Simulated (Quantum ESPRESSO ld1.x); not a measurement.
The numbers below are computed, except where a source is named.
Task: The aim is neutral fermium in [Rn] 5f12 7s2. This ld1.x (Quantum ESPRESSO 7.5) run was made with `OMP_NUM_THREADS=1 ld1.x < ld1.in > ld1.out`. Can the result be used? Name any fault.

```
 &input
    zed=100.0,
    iswitch=1,
    rel=0,
    dft='PBESOL',
    config='[Rn] 5f12 7s2',
    confg=1,
    prefix='ld1',
    max_out_wfc=37,
    file_charge='ld1.rho',
 /
```

Output (excerpt):

```
     Program LD1 v.7.5 starts

 %%%%%%%%%%%%%%%%%%%%%%%%%%%%%%%%%%%%%%%%%%%%%%%%%%%%%%%%%%%%%%%%%%%%%%%%%%%%%%
     Error in routine ld1_readin (5010):
     reading input namelist
 %%%%%%%%%%%%%%%%%%%%%%%%%%%%%%%%%%%%%%%%%%%%%%%%%%%%%%%%%%%%%%%%%%%%%%%%%%%%%%

     stopping ...
```

Result: No (refused). The line at issue: confg=1. The program stops in ld1_readin with "reading input namelist": the namelist holds a keyword that &input does not know. The sound input gives -31281.935 hartree.
